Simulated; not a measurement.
Input (X2C-CCSD(T)/cc-pVTZ-DK):

Input:
```yaml
crystal:
  periodic: [false, false, false]
  atoms:
    - {symbol: C, position_ang: [2.84214717, 0.33780491, 0.55367020]}
    - {symbol: C, position_ang: [1.51447254, 0.73552843, -0.08233394]}
    - {symbol: C, position_ang: [0.56585558, -0.46021559, -0.25395372]}
    - {symbol: C, position_ang: [-0.71812099, -0.10937590, -0.87099851]}
    - {symbol: C, position_ang: [-1.99690962, -0.05272346, -0.60275833]}
    - {symbol: C, position_ang: [-2.63852715, -0.43867608, 0.71143765]}
    - {symbol: H, position_ang: [3.50103613, 1.20030562, 0.66657128]}
    - {symbol: H, position_ang: [2.69090078, -0.09754600, 1.54450717]}
    - {symbol: H, position_ang: [3.36484245, -0.40301356, -0.05628063]}
    - {symbol: H, position_ang: [1.01758411, 1.49449296, 0.52730451]}
    - {symbol: H, position_ang: [1.68829970, 1.19111952, -1.06020557]}
    - {symbol: H, position_ang: [0.38333392, -0.91910422, 0.73136598]}
    - {symbol: H, position_ang: [1.06506807, -1.22988298, -0.85341805]}
    - {symbol: H, position_ang: [-2.68283456, 0.29717892, -1.37329199]}
    - {symbol: H, position_ang: [-1.89970165, -0.77838840, 1.43685697]}
    - {symbol: H, position_ang: [-3.17483869, 0.41105515, 1.14204598]}
    - {symbol: H, position_ang: [-3.36719558, -1.24027097, 0.56416405]}
basis:
  gaussian:
    orbitals: cc-pVTZ-DK
magnetization: {spin_polarized: true, initial_magnetization: 1}
correlation: {method: ccsd_t, electrons: outside_noble_gas}
```

End of the output:

```
second order -26.77139837 eV of doubles, -0.00000000 eV of singles
coupled cluster: 48.84 GiB planned
cycle   1  -28.66339846 eV  change    -2.3e0 eV  update   3.3e-2
cycle   2  -28.72950850 eV  change   -6.6e-2 eV  update   7.4e-3
cycle   3  -28.72809219 eV  change    1.4e-3 eV  update   3.5e-3
cycle   4  -28.73118474 eV  change   -3.1e-3 eV  update   1.7e-3
cycle   5  -28.73365859 eV  change   -2.5e-3 eV  update   9.2e-4
cycle   6  -28.73478873 eV  change   -1.1e-3 eV  update   3.7e-4
cycle   7  -28.73532902 eV  change   -5.4e-4 eV  update   1.2e-4
cycle   8  -28.73544137 eV  change   -1.1e-4 eV  update   5.4e-5
cycle   9  -28.73543276 eV  change    8.6e-6 eV  update   2.6e-5
coupled cluster: 48.84 GiB planned
perturbative correction -1.19965425 eV, -0.0440864805 hartree
Total energy: -6389.48457300 eV, -234.8092271096 hartree
Relativity: scalar
```

The determinant is spin-contaminated: <S^2> is 0.91 against 0.75 for a pure state.
